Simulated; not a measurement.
The astatine anion At-, [Rn], held by a Watson sphere: a shell of charge +0.92 at radius R that stands for the Madelung well of a crystal (potential energy -0.92/R inside, -0.92/r outside, in hartree with lengths in bohr). Calculated with a radial shooting solver on a logarithmic mesh with Libxc functionals: scalar-relativistic Kohn-Sham, r2SCAN, spin-unpolarised, spherical densities, finite nucleus; meta-GGA in the generalised Kohn-Sham scheme; Fermi nuclear charge, rms radius of each element as measured or else 0.836 A^(1/3) + 0.57 fm.

\begin{tabular}{lrrrrrr}
R (bohr) & e(5d) (eV) & e(6s) (eV) & e(6p) (eV) & <r> 6p (bohr) & sum of <r^2> (bohr^2) & X-ray form factor at sin(theta)/lambda = 0.3 1/angstrom \\ \hline
2.86 & -39.313 & -19.306 & -6.728 & 2.659 & 85.68 & 63.645 \\
3.49 & -38.817 & -18.632 & -6.197 & 2.723 & 88.34 & 63.673 \\
3.52 & -38.795 & -18.603 & -6.171 & 2.725 & 88.45 & 63.674 \\
3.73 & -38.640 & -18.403 & -5.987 & 2.742 & 89.19 & 63.680 \\
4.9 & -37.805 & -17.438 & -5.031 & 2.804 & 92.13 & 63.694 \\
5.27 & -37.560 & -17.178 & -4.765 & 2.815 & 92.71 & 63.695 \\
5.58 & -37.366 & -16.974 & -4.558 & 2.822 & 93.11 & 63.696 \\
6.13 & -37.047 & -16.645 & -4.223 & 2.832 & 93.64 & 63.697 \\
\end{tabular}

Time and hardware: 8 timed runs behind this took 0.12 to 0.13 s of wall time each (median 0.12 s), on one thread of AMD EPYC 7R43. The hosts were shared, so the times are rough.
